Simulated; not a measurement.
`BC(C)(F)[SiH3]` + `OC(F)Cl` → `BOC(F)Cl` + `CC(F)[SiH3]` at 500 K and 1 bar (ligand exchange at a B–C bond).

Isolated molecules relaxed with PBE0-D4/def2-TZVP; ΔE leaves out vibrations. CCSD(T)/CBS adds triple-zeta CCSD(T) − MP2 to the extrapolated MP2 energy (def2 sets, frozen cores). One conformer a species, not always the lowest.

| species | CCSD(T)/CBS energy (Eh) | H − E (kJ/mol) | S (J/(mol·K)) |
| --- | --- | --- | --- |
| `BC(C)(F)[SiH3]` | -494.54641 | 295.9 | 423.1 |
| `OC(F)Cl` | -673.99326 | 122.5 | 324.0 |
| `BOC(F)Cl` | -699.41246 | 161.4 | 367.5 |
| `CC(F)[SiH3]` | -469.17172 | 258.2 | 377.8 |

H − E and S are ideal-gas, rigid-rotor, harmonic terms from PBE0-D4/def2-TZVP, for one conformer and one mirror image of each species. 1 Eh = 2625.50 kJ/mol, R = 8.31446 J/(mol·K).

Task: By hand: ΔE, ΔH, ΔS and ΔG.

Result: ΔE = (-699.41246) + (-469.17172) − (-494.54641) − (-673.99326) = -0.04451 Eh = -116.9 kJ/mol. Δ(H − E) = 161.4 + 258.2 − 295.9 − 122.5 = 1.2, so ΔH = -115.7 kJ/mol. ΔS = 367.5 + 377.8 − 423.1 − 324.0 = -1.8 J/(mol·K). ΔG = -115.7 − 500 × (-1.8)/1000 = -114.8 kJ/mol.

Task: By hand: the equilibrium constant, and the temperature at which ΔG would vanish if ΔH and ΔS stayed fixed.

Result: log₁₀ K = −ΔG/(RT ln 10) = 12.0. ΔG = 0 at ΔH/ΔS = 64278 K, far beyond where these terms or the molecules hold.

The number of gas molecules stays the same, so ΔS is small and ΔH decides. A doubt of 5 kJ/mol in ΔE shifts log₁₀ K by 0.5 here. Other conformers and mirror images would add mixing entropy, several J/(mol·K) or more a flexible species. These are equilibria of isolated gas molecules and say nothing of rates. Largest T1 diagnostic: 0.013 (customary marks: 0.02 for closed shells, 0.045 for open ones).

Wall-clock times of runs on species here (6 to 13 atoms): PBE0-D4/def2-TZVP relaxation (4 runs), 13 to 54 s each; PBE0-D4/def2-TZVP vibrational analysis (4 runs), 47 s to 3.2 min each. They ran on 2 to 4 threads of various AMD EPYC and Arm Neoverse processors. The hosts were shared with other jobs. The program was a development build.
